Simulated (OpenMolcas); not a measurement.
# Pa3+ in a ligand field

Pa3+ with 6 ligands (chloride) in octahedral coordination (Oh) at 2.8 Å. A charge of +0.5 e stands 2.6 Å behind each ligand. Ligand basis ANO-RCC-VDZP.

```yaml
Program: OpenMolcas
Method: CASSCF
Basis: ANO-RCC-VDZP [8s7p5d3f1g]
Scalar_Hamiltonian: DKH2, point nucleus
Active_space: 2 electrons in 7 orbitals (5f)
State_averaging: 2S+1 = 3 even, 21 roots; 2S+1 = 1 even, 28 roots kept (CI in the orbitals of an earlier block)
Spin-orbit_coupling: state interaction with AMFI integrals over the reference wave functions
```

The lowest spin-free states (labels of O, the rotations of Oh), above the lowest:

| State | Degeneracy | E (cm-1) | Free-ion L (%) |
| --- | --- | --- | --- |
| 3T1 | 3 | 0.0 | H (100) |
| 3T2 | 3 | 710.6 | H (100) |
| 3T1 | 3 | 1108 | H (94) |
| 3E | 2 | 1148 | H (100) |
| 3T1 | 3 | 4381 | F (93) |
| 3T2 | 3 | 4841 | F (100) |
| 1E | 2 | 4937 | G (99) |
| 1T1 | 3 | 5146 | G (99) |
| 1A1 | 1 | 5298 | G (98) |
| 3A2 | 1 | 5345 | F (100) |
| 1T2 | 3 | 5581 | G (99) |
| 1T2 | 3 | 13891 | D (97) |
| 1E | 2 | 15079 | D (91) |
| 1A1 | 1 | 16759 | I (98) |
| 1T1 | 3 | 16871 | I (99) |
| 1T2 | 3 | 17020 | I (100) |
| 1A2 | 1 | 17715 | I (100) |
| 1T2 | 3 | 18249 | I (96) |
| 1E | 2 | 18544 | I (90) |
| 3T1 | 3 | 18784 | P (99) |

The lowest levels with spin-orbit coupling:

```json
{"E (cm-1)": "0.0", "Degeneracy": "1", "Label": "A1", "2S+1": "3", "J": "4.03", "|mJ| (%)": "0 (58)"}
{"E (cm-1)": "406.4", "Degeneracy": "3", "Label": "T1", "2S+1": "3", "J": "4.02", "|mJ| (%)": "1 (58)"}
{"E (cm-1)": "657.5", "Degeneracy": "2", "Label": "E", "2S+1": "3", "J": "3.99", "|mJ| (%)": "2 (50)"}
{"E (cm-1)": "1143", "Degeneracy": "3", "Label": "T2", "2S+1": "3", "J": "3.98", "|mJ| (%)": "3 (58)"}
{"E (cm-1)": "4956", "Degeneracy": "3", "Label": "T1", "2S+1": "3", "J": "5.01", "|mJ| (%)": "5 (35)"}
{"E (cm-1)": "5036", "Degeneracy": "3", "Label": "T2", "2S+1": "3", "J": "4.76", "|mJ| (%)": "1 (34)"}
{"E (cm-1)": "5105", "Degeneracy": "2", "Label": "E", "2S+1": "3", "J": "4.06", "|mJ| (%)": "2 (50)"}
{"E (cm-1)": "5671", "Degeneracy": "3", "Label": "T1", "2S+1": "3", "J": "4.96", "|mJ| (%)": "3 (57)"}
{"E (cm-1)": "6010", "Degeneracy": "3", "Label": "T2", "2S+1": "3", "J": "2.54", "|mJ| (%)": "1 (61)"}
{"E (cm-1)": "6279", "Degeneracy": "2", "Label": "E", "2S+1": "3", "J": "3.47", "|mJ| (%)": "2 (50)"}
{"E (cm-1)": "8488", "Degeneracy": "1", "Label": "A1", "2S+1": "3 (61 %)", "J": "4.42", "|mJ| (%)": "0 (51)"}
{"E (cm-1)": "8552", "Degeneracy": "3", "Label": "T1", "2S+1": "3 (71 %)", "J": "4.15", "|mJ| (%)": "1 (43)"}
{"E (cm-1)": "8803", "Degeneracy": "3", "Label": "T2", "2S+1": "3 (81 %)", "J": "3.83", "|mJ| (%)": "3 (38)"}
{"E (cm-1)": "8883", "Degeneracy": "2", "Label": "E", "2S+1": "3 (60 %)", "J": "4.59", "|mJ| (%)": "2 (42)"}
{"E (cm-1)": "9193", "Degeneracy": "2", "Label": "E", "2S+1": "3 (85 %)", "J": "5.57", "|mJ| (%)": "0 (38)"}
{"E (cm-1)": "9210", "Degeneracy": "3", "Label": "T2", "2S+1": "3", "J": "5.95", "|mJ| (%)": "1 (53)"}
{"E (cm-1)": "9221", "Degeneracy": "1", "Label": "A2", "2S+1": "3", "J": "4.08", "|mJ| (%)": "2 (91)"}
{"E (cm-1)": "9320", "Degeneracy": "3", "Label": "T1", "2S+1": "3 (82 %)", "J": "3.39", "|mJ| (%)": "1 (35)"}
{"E (cm-1)": "9599", "Degeneracy": "3", "Label": "T2", "2S+1": "3 (67 %)", "J": "3.81", "|mJ| (%)": "3 (46)"}
{"E (cm-1)": "9701", "Degeneracy": "1", "Label": "A2", "2S+1": "3", "J": "5.26", "|mJ| (%)": "2 (78)"}
```

Powder χT (cm3 K/mol): 0.0101 at 2 K, 0.0506 at 10 K, 0.253 at 50 K, 0.505 at 100 K, 0.93 at 200 K, 1.18 at 300 K. The effective moment at 300 K is 2.828 √(χT) = 3.07 μB.

Hund's rules give f2 the level 3H4 with g = 0.800, so an isolated free-ion multiplet has χT = g² J(J+1) / 8 = 1.600 cm3 K/mol. The computed 1.177 at 300 K differs by -26 %, through the field's splitting, the mixing of terms and any other multiplet in reach.

Stevens parameters of the J = 4 multiplet, which is 1143 cm-1 wide (cm-1, z along the main axis): B40 = -3.236e-01, B44 = -1.627e+00, B60 = 1.002e-03, B64 = -2.161e-02.

Metal share of the active 5f orbitals (Löwdin): 97, 97, 97, 99, 99, 99, 100 %; Mulliken charge of the metal 1.94.

Without dynamic correlation the ligand-field splitting of an f shell can come out too small, at times by half. No measured value stands beside these numbers; the geometry was imposed, not optimised, and the real ion may take another.

The RASSCF and RASSI steps took 41 s on 1 thread of Arm Neoverse V2, with other jobs on the host; the integral step is not counted.
